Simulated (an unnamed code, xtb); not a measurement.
One start relaxed at several levels (xtb for GFN2-xTB, else the unnamed code in def2-TZVP; the unnamed code runs restricted): C2H10OSi2 (intended: SMILES C[C@@H]([SiH3])[SiH2]O), force-field geometry of the drawing.

```xyz
15

C      0.6831    -1.1658    -0.8237
C     -0.3542    -0.5581     0.1175
Si     0.4168    -0.1437     1.7751
Si    -1.1032     0.9946    -0.6231
O      0.1155     2.1781    -0.8727
H      0.2137    -1.4146    -1.7993
H      1.0885    -2.1040    -0.3882
H      1.5235    -0.4598    -0.9980
H     -1.1694    -1.2929     0.2847
H     -0.6081     0.4195     2.6666
H      1.4958     0.8373     1.5852
H      0.9682    -1.3667     2.3767
H     -1.7412     0.6652    -1.9065
H     -2.1193     1.5292     0.2955
H      0.5899     1.8817    -1.6898
```
Charge 0, spin multiplicity 1.

Bonds are judged by distance (1.2 times the sum of covalent radii, 1.32 for bridging hydrogen, 1.5 where pieces are held stiffly; atoms across a flat four-ring of two O, N, S or halogen bridges, and doubly bridged s-block atoms, are not joined).

```json
[
 {"level": "GFN2-xTB", "first stationary point": "minimum", "lowering from it (kcal/mol)": "0.0", "final structure": "same bonds", "point group": "C1", "C–C bonds (Å)": "1.531", "C–Si bonds (Å)": "1.904 to 1.908", "O–Si bonds (Å)": "1.626", "lowest mode (cm⁻¹)": "47", "rough cost (core-s, shared machine)": "-"},
 {"level": "PBE", "first stationary point": "minimum", "lowering from it (kcal/mol)": "0.0", "final structure": "same bonds", "point group": "C1", "C–C bonds (Å)": "1.545", "C–Si bonds (Å)": "1.884 to 1.893", "O–Si bonds (Å)": "1.670", "lowest mode (cm⁻¹)": "38", "rough cost (core-s, shared machine)": "600"},
 {"level": "B3LYP (VWN5)", "first stationary point": "minimum", "lowering from it (kcal/mol)": "0.0", "final structure": "same bonds", "point group": "C1", "C–C bonds (Å)": "[?]", "C–Si bonds (Å)": "[?]", "O–Si bonds (Å)": "[?]", "lowest mode (cm⁻¹)": "43", "rough cost (core-s, shared machine)": "1000"}
]
```

**Question.** Estimate the withheld B3LYP (VWN5) entries.

**Answer.** 
- B3LYP (VWN5), C–C bonds (Å): 1.546
- B3LYP (VWN5), C–Si bonds (Å): 1.879 to 1.889
- B3LYP (VWN5), O–Si bonds (Å): 1.657

GFN2-xTB: Another start of this set ends 0.58 kcal/mol lower at this level (same bonds; that end against this one: another conformation, C–C–Si–O torsions 176° against 67°; C1).
PBE: Another start of this set ends 0.55 kcal/mol lower at this level (same bonds; that end against this one: another conformation, C–C–Si–O torsions 173° against 71°; C1).
B3LYP (VWN5): Another start of this set ends 0.42 kcal/mol lower at this level (same bonds; that end against this one: another conformation, C–C–Si–O torsions 179° against 70°; C1).
